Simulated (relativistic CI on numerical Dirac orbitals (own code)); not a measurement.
Db36+: computed level list

Calculated at this level of theory: Dirac-Coulomb-Breit CI, KLI orbitals optimised for each configuration, a model potential for QED, unscaled Slater integrals (own radial code, finite nucleus).

CI space (outside the closed core [Kr] 4d10 4f14): 5s2.5p6.5d, 5s2.5p6.5f, 5s2.5p5.5d2, 5s2.5p6.5g, 5s2.5p6.6s, 5s2.5p5.5d.5f, 5s.5p6.5d2, 5s2.5p6.6p, 5s2.5p5.5d.5g, 5s.5p6.5d.5f, 5s2.5p6.6d, 5s2.5p5.5d.6s, 5p6.5d3, 5p5.5d4, 5p5.5d3.5f. Double excitations out of closed p, d and f shells are left out; levels of such configurations are missing from the list, as are those of other unlisted configurations, and high levels can miss mixing partners. These lack a partner that the ground configuration has and come out too high: 5s2.5p5.5d.5g, 5s2.5p5.5d.6s.

The lowest level is 5s2.5p6.5d 2D_3/2, with 100 % of that term; Hund's rules for 5s2.5p6.5d give 2D with J = 3/2, in agreement.

| No. | Configuration | Term | J | E (cm⁻¹) | % | Next component (%) | Landé g |
| --- | --- | --- | --- | --- | --- | --- | --- |
| 1 | 5s2.5p6.5d | 2D | 3/2 | 0 | 100 |  | 0.796 |
| 2 | 5s2.5p6.5d | 2D | 5/2 | 224187 | 100 |  | 1.197 |
| 3 | 5s2.5p5.5d2 | 4D° | 3/2 | 1130080 | 39 | 25 4F° | 0.969 |
| 4 | 5s2.5p5.5d2 | 4D° | 1/2 | 1138299 | 82 | 16 2P° | 0.147 |
| 5 | 5s2.5p5.5d2 | 4F° | 5/2 | 1153833 | 34 | 24 2D° | 1.015 |
| 6 | 5s2.5p5.5d2 | 2G° | 7/2 | 1163202 | 34 | 29 4G° | 1.024 |
| 7 | 5s2.5p5.5d2 | 2P° | 3/2 | 1213222 | 32 | 22 4P° | 1.334 |
| 8 | 5s2.5p5.5d2 | 4D° | 5/2 | 1335568 | 47 | 24 4P° | 1.297 |
| 9 | 5s2.5p5.5d2 | 4G° | 9/2 | 1355929 | 69 | 18 2G° | 1.175 |
| 10 | 5s2.5p5.5d2 | 4F° | 7/2 | 1360357 | 40 | 36 4D° | 1.262 |
| 11 | 5s2.5p5.5d2 | 4D° | 3/2 | 1373885 | 45 | 35 2D° | 1.096 |
| 12 | 5s2.5p5.5d2 | 4P° | 5/2 | 1375951 | 36 | 36 2F° | 1.199 |
| 13 | 5s2.5p5.5d2 | 2H° | 11/2 | 1383498 | 70 | 30 4G° | 1.142 |
| 14 | 5s2.5p5.5d2 | 2G° | 7/2 | 1389065 | 45 | 31 2F° | 1.068 |
| 15 | 5s2.5p5.5d2 | 2S° | 1/2 | 1401559 | 34 | 31 4P° | 1.631 |
| 16 | 5s2.5p5.5d2 | 2F° | 7/2 | 1417549 | 33 | 29 2G° | 1.146 |
| 17 | 5s2.5p5.5d2 | 4D° | 5/2 | 1420918 | 45 | 41 2D° | 1.238 |
| 18 | 5s2.5p5.5d2 | 4S° | 3/2 | 1428649 | 35 | 30 2D° | 1.441 |
| 19 | 5s2.5p5.5d2 | 2G° | 9/2 | 1434966 | 63 | 20 2H° | 1.104 |
| 20 | 5s2.5p5.5d2 | 2F° | 5/2 | 1486825 | 67 | 19 5s2.5p6.5f 2F° | 0.871 |
| 21 | 5s2.5p5.5d2 | 2D° | 3/2 | 1521439 | 43 | 27 4F° | 0.864 |
| 22 | 5s2.5p5.5d2 | 2P° | 1/2 | 1561893 | 75 | 18 4D° | 0.662 |
| 23 | 5s2.5p5.5d2 | 4G° | 11/2 | 1579255 | 70 | 30 2H° | 1.214 |
| 24 | 5s2.5p5.5d2 | 2D° | 5/2 | 1596307 | 53 | 19 2F° | 1.212 |
| 25 | 5s2.5p5.5d2 | 2F° | 7/2 | 1600347 | 45 | 35 4D° | 1.224 |
| 26 | 5s2.5p5.5d2 | 4F° | 9/2 | 1610452 | 48 | 44 2G° | 1.198 |
| 27 | 5s2.5p5.5d2 | 2P° | 1/2 | 1636096 | 58 | 29 2S° | 1.123 |
| 28 | 5s2.5p5.5d2 | 2F° | 7/2 | 1671985 | 41 | 28 4D° | 1.182 |
| 29 | 5s2.5p5.5d2 | 2P° | 3/2 | 1696154 | 58 | 22 2D° | 1.280 |
| 30 | 5s2.5p6.5f | 2F° | 5/2 | 1758018 | 45 | 32 5s2.5p5.5d2 2D° | 1.010 |

Energies count from the lowest computed level; ° marks odd parity.

The mean weight of the leading LS term, summed over parents, in these 30 levels is 53 %, and that of the leading jj configuration (from the same eigenvectors) 95 %, so jj coupling describes them better and the LS labels are nominal.

At this charge energies of transitions that change n are usually good to better than 1 %, and those within a shell (Δn = 0) to a few per cent.

LS names give the leading component of a level, which can be under half, so a name can repeat, a term be missing and a line seem to break the LS rules.

Cost: the run behind this needed 1.8 s of wall time on one thread of Arm Neoverse V2. The host was shared, so the time is rough.
